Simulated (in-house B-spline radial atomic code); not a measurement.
**Ionising Th22+ with different functionals**

Computed with a B-spline radial code for spherical atoms: scalar-relativistic (spin-free X2C) Hamiltonian, Fermi nucleus of rms radius 5.7848 fm, spin-polarised at highest spin, spherical fractional occupations for the functionals, the average over the highest-spin determinants for Hartree-Fock. The ionisation energy is the difference of two self-consistent energies, [Xe] 4f14 → [Kr] 4d10 4f14 5s2 5p5, without Breit or QED terms; ε is the level of the shell that loses the electron (its least bound occupied spin orbital). There is no spin-orbit coupling in this Hamiltonian.

Hybrids are left out here: with spherical fractional occupations of an open shell their exact exchange keeps a self-interaction that integer-occupation calculations don't have.

| method | rung | ΔSCF (eV) | -ε(5p) (eV) |
| --- | --- | --- | --- |
| Hartree-Fock | Hartree-Fock | 648.72 | 649.37 |
| LDA VWN5 | LDA | ? | ? |
| RPBE | GGA | ? | ? |
| PBE | GGA | 649.34 | 634.20 |
| revTPSS | meta-GGA | 649.66 | 634.67 |

Problem. What does LDA VWN5 give?

Solution. ΔSCF 650.05 eV, and -ε(5p) = 634.77 eV.

Problem. What does RPBE give?

Solution. ΔSCF 649.20 eV, and -ε(5p) = 634.11 eV.

Problem. How do they compare with the NIST value?

Solution. NIST lists 650 eV ± 40 (tabulated theory, ground level to ground level). Errors run from -1.28 to +0.05 eV; all lie within about twice that uncertainty, so the table can't rank the methods. Hartree-Fock also lacks correlation.

Run times: 5 timed runs behind this needed 0.31 to 0.58 s of wall time each (median 0.37 s), on one thread (processor not recorded).
